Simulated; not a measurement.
A set of 12 reactions (ligand exchange), with CCSD(T)/CBS values in kJ/mol:

```csv
reaction,ΔE
`CO[CH2][GaH][ZnH]` + `BNC` → `B[N](C)[ZnH]` + `CO[CH2][GaH2]`,26.1
`CCO[SiH](C)F` + CH₃OH → `CO[SiH](C)F` + `CCO`,-1.2
`[SiH3][AlH][SnH3]` + `C#CN` → `C#C[NH][SnH3]` + `[AlH2][SiH3]`,44.0
`O[SiH2][Si](F)(Cl)Cl` + `CC(=O)O` → `CC(=O)O[Si](F)(Cl)Cl` + `O[SiH3]`,-97.2
`Cl[SiH2][SiH](Cl)Cl` + `O[SiH2]S` → `O[SiH2]S[SiH](Cl)Cl` + `[SiH3]Cl`,-76.4
`B[S][GaH][Cl]` + H₂S → `[SH][GaH][Cl]` + `BS`,-11.9
`[F][Al]([F])[F]` + `C[SeH]` → `C[Se][Al]([F])[F]` + H–F,57.9
`BC(O)[SiH2]C` + H–F → `C[SiH2]F` + `BCO`,-132.6
`BO[SiH2]C#C` + `N=C=N` → `BN=C=N` + `C#C[SiH2]O`,21.8
`C=[N][AlH][SiH3]` + H₂S → `[SiH3][AlH][SH]` + `C=N`,-41.4
`[CH3][GaH][B]1CS1` + CH₃NH₂ → `C[NH][GaH][CH3]` + `B1CS1`,-45.4
`[F][Sn]([F])([F])[Cl]` + NH₃ → `[NH2][Sn]([F])([F])[F]` + HCl,63.9
```

Program: an electronic-structure code. Geometries: PBE0-D4/def2-TZVP. ΔE: electronic, gas phase. CCSD(T)/CBS is the MP2 limit (def2-TZVPP, def2-QZVPP) plus CCSD(T) − MP2 in def2-TZVPP, frozen cores. This one scheme is used for every species. DFT in def2-TZVPP. B3LYP here is the variant with VWN-RPA as its local correlation; programs differ in this. Elements past krypton have def2 core potentials. For Ga, Se, Sn outer-core shells are correlated without core-valence functions, which leaves a few kJ/mol of doubt a bond. Scalar relativity is left out up to krypton. One conformer a species, not always the lowest. Close contacts that the SMILES don't draw, and that count in the energies: O···B 1.68 Å in `BCO`.

Give the mean, mean absolute and largest difference (level minus CCSD(T)/CBS, kJ/mol) for: PBE-D4, r2SCAN-D4, PBE0-D4, B3LYP-D4, r2SCAN, B3LYP, HF/def2-TZVPP, MP2/def2-TZVPP, SCS-MP2/def2-TZVPP, CCSD/def2-TZVPP, SCS-MP2/def2-QZVPP, HF/CBS(def2), MP2/CBS(def2), CCSD/CBS(def2). (Estimate.)

The program gave:
```tsv
level	mean	mean absolute	largest
PBE-D4	5.3	9.7	29.7
r2SCAN-D4	0.9	3.7	-7.7
PBE0-D4	4.0	7.7	19.9
B3LYP-D4	2.4	4.0	10.1
r2SCAN	0.8	4.4	-8.0
B3LYP	2.5	7.3	12.9
HF/def2-TZVPP	-0.7	7.4	-18.2
MP2/def2-TZVPP	-4.1	5.1	-15.5
SCS-MP2/def2-TZVPP	-3.7	6.0	-14.4
CCSD/def2-TZVPP	-0.6	3.5	8.0
SCS-MP2/def2-QZVPP	-3.2	5.1	-11.6
HF/CBS(def2)	-0.8	8.6	21.6
MP2/CBS(def2)	-3.0	3.5	-11.5
CCSD/CBS(def2)	0.5	1.2	3.4
```

The largest T1 diagnostic in the set is 0.017, for `N=C=N` (customary mark 0.02).

CCSD(T)/CBS is a level of theory with its own doubt, and the functionals carry their triple-zeta basis error, so these figures describe this set and don't rank the functionals.

Wall times of runs on species here (2 to 15 atoms): PBE-D4/def2-TZVPP single point (46 runs), 0.2 to 6.5 s each on 2 to 4 threads, plus one NVIDIA H100 GPU for 4 of the runs; r2SCAN-D4/def2-TZVPP single point (46 runs), 0.45 to 9.5 s each on 2 to 4 threads, plus one NVIDIA H100 GPU for 4 of the runs; CCSD(T)/def2-TZVPP single point (44 runs), 0.25 s to 5.1 min each on 2 to 4 threads, plus one NVIDIA H100 GPU for 5 of the runs; PBE0-D4/def2-TZVP vibrational analysis (40 runs), 1.2 s to 3.4 min each on 2 to 4 threads, plus one NVIDIA H100 GPU for one of the runs. They ran on various AMD EPYC, Arm Neoverse and Intel Xeon processors (where recorded). Some hosts and some GPUs were shared, so the times are rough. The program was a development build.
